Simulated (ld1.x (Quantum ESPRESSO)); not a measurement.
# Pseudopotential generation for manganese: PAW, PBEsol, scalar-relativistic.

| Quantity | Value |
| --- | --- |
| Element | Mn |
| Generator | ld1.x (Quantum ESPRESSO) 7.5 |
| Type | PAW |
| Functional | PBEsol |
| Relativity | scalar-relativistic |
| Frozen core | [Ar] |
| Valence charge | 7 |
| Reference configuration | 3d5 4s1 4p0 (charge +1) |
| Partial waves | 4s (bound): rcut 1.30, rcutus 1.80 bohr; 4s channel at 0.8 Ry: rcut 1.30, rcutus 1.80 bohr; 4p (bound, empty): rcut 2.60, rcutus 3.20 bohr; 4p channel at 4.15 Ry: rcut 2.60, rcutus 3.20 bohr; 3d (bound): rcut 1.20, rcutus 1.50 bohr; 3d channel at 1.6 Ry: rcut 1.20, rcutus 1.50 bohr |
| Local potential | all-electron potential smoothed inside 2.80 bohr (lloc = -1) |
| Core correction | a·sin(br)/r model core, default radius (ld1.x builds one for every PAW set, though the input has nlcc=.false.) |
| Augmentation charge | BESSEL, radius 0.85 bohr |

**Question.** Is a potential produced?

**Answer.** No. ld1.x (Quantum ESPRESSO) 7.5 stopped with "run_pseudo: Errors in PS-KS equation": the pseudo-atom solver did not find the valence states with the expected number of nodes, which is the usual sign of a ghost state. Before that it printed "Warning: n=1, l=0 expected 0 nodes, found 1".

The calculation behind this lasted 0.77 s of wall time on one thread (processor not recorded).
